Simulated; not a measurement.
The numbers below are computed, except where a source is named.
The tungsten ion W+, configuration [Xe] 4f14 5d5 (not the ground configuration). Level of theory: scalar-relativistic Kohn-Sham, PW91, spin-polarised, spherical densities, finite nucleus; open shells are filled with parallel spins first (spin-orbit coupling, left out, can overturn this in heavy ions); Fermi nuclear charge, rms radius 5.3658 fm (a radial shooting solver on a logarithmic mesh with Libxc functionals).

Unscreened Slater integrals over Kohn-Sham orbitals (eV). They are taken over the spin-up orbitals. Empty in this configuration: 6s.

integral     value
F0(5d,5d)   12.270
F2(5d,5d)   6.1897
F4(5d,5d)   4.0176
F0(5d,4f)   16.201
F2(5d,4f)   3.4212
F4(5d,4f)   1.5621
G1(5d,4f)   1.3120
G3(5d,4f)   1.1157
G5(5d,4f)  0.86213
F0(5d,5p)   14.668
F2(5d,5p)   6.7600
G1(5d,5p)   7.8019
G3(5d,5p)   4.7675
F0(5d,5s)   15.219
G2(5d,5s)   4.7542
F0(5d,6s)   9.4558
G2(5d,6s)   2.9224
F0(4f,4f)   41.185
F2(4f,4f)   19.836
F4(4f,4f)   12.500
F6(4f,4f)   9.0089
F0(4f,5p)   23.813
F2(4f,5p)   7.5496
G2(4f,5p)   3.3742
G4(4f,5p)   2.7016
F0(4f,5s)   27.087
G3(4f,5s)   4.2921
F0(4f,6s)   10.843
G3(4f,6s)  0.32341
F0(5p,5p)   19.424
F2(5p,5p)   10.435
F0(5p,5s)   20.873
G1(5p,5s)   13.847
F0(5p,6s)   10.263
G1(5p,6s)  0.81175
F0(5s,5s)   22.796
F0(5s,6s)   10.432
G0(5s,6s)  0.42949
F0(6s,6s)   8.2496

Derived for the open shells (J is the average intra-shell exchange parameter used in DFT+U). 5d: Racah B = F2/49 - 5 F4/441 = 0.08077 eV, C = 35 F4/441 = 0.3189 eV, C/B = 3.95, F4/F2 = 0.649, J = (F2 + F4)/14 = 0.7291 eV.

Time and hardware: the run behind this needed 0.23 s on one thread (processor not recorded).
